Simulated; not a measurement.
No6+, 96 electrons, occupied as [Rn] 5f9 6d1 (not the ground configuration). Method: scalar-relativistic Kohn-Sham, PBE, spin-polarised, spherical densities, finite nucleus; open shells are filled with parallel spins first (spin-orbit coupling, left out, can overturn this in heavy ions); Fermi nuclear charge, rms radius 5.9 fm (estimated from 0.836 A^(1/3) + 0.57 fm); computed with a radial shooting solver on a logarithmic mesh with Libxc functionals.

X-ray form factor f0, the Fourier transform of the density (f0(0) = 96):

sin(theta)/lambda (1/angstrom),f0 (electrons)
0.05,95.272
0.1,93.183
0.15,89.989
0.2,86.038
0.25,81.688
0.3,77.247
0.4,68.892
0.5,61.789
0.6,55.926
0.8,46.860
1,40.101
1.25,33.715
1.5,28.691
2,20.999

Timing: the run behind this took 0.72 s (wall time) on one thread (processor not recorded).
